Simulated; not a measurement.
All-electron atom: Mo+ in [Kr] 4d5.

Calculated with a radial shooting solver on a logarithmic mesh with Libxc functionals: scalar-relativistic Kohn-Sham, PBE, spin-unpolarised, spherical densities, point nucleus.

Energy parts (eV):
total: -110161.655
kinetic: 113586.542
electron-nucleus: -265219.048
Hartree: 44826.700
exchange-correlation: -3355.849

Orbitals (lengths in bohr, moments of r in powers of bohr; r(max) is where P^2 peaks):
orbital  occ.  eigenvalue (eV)     <r^2>   r(max)      <r>   <1/r>
1s          2        -19829.46  0.001669  0.02287  0.03517   43.55
2s          2        -2806.297   0.02785   0.1296   0.1537   9.805
2p          6        -2509.441   0.02192   0.1036   0.1339   9.532
3s          2        -483.2264    0.2107   0.3836   0.4289   3.366
3p          6        -385.9371    0.2158   0.3772   0.4306   3.201
3d         10        -227.6635    0.2074   0.3226   0.4153   2.968
4s          2         -71.1143     1.394   0.9896    1.109   1.229
4p          6         -45.2891     1.762    1.073    1.239   1.085
4d          5         -10.4141     4.397    1.381    1.892  0.7154
5s          0          -9.8284     12.11    2.801    3.267  0.3908
5p          0          -5.9073     19.93    3.555    4.185  0.3009

The highest occupied level is 4d at -10.414 eV. For comparison, the ionisation energy in NIST's Atomic Spectra Database is 16.2 eV (semi-empirical). In exact Kohn-Sham theory the highest level is minus the ionisation energy, but local and semilocal functionals leave it too shallow, through self-interaction and a potential that decays too fast; potentials with the right tail come closer.

Beside tabulated values, note that spin-unpolarised runs miss the spin-polarisation part of the exchange energy of open shells.

Time and hardware: the calculation behind this took 0.18 s (wall time) on one thread (processor not recorded).
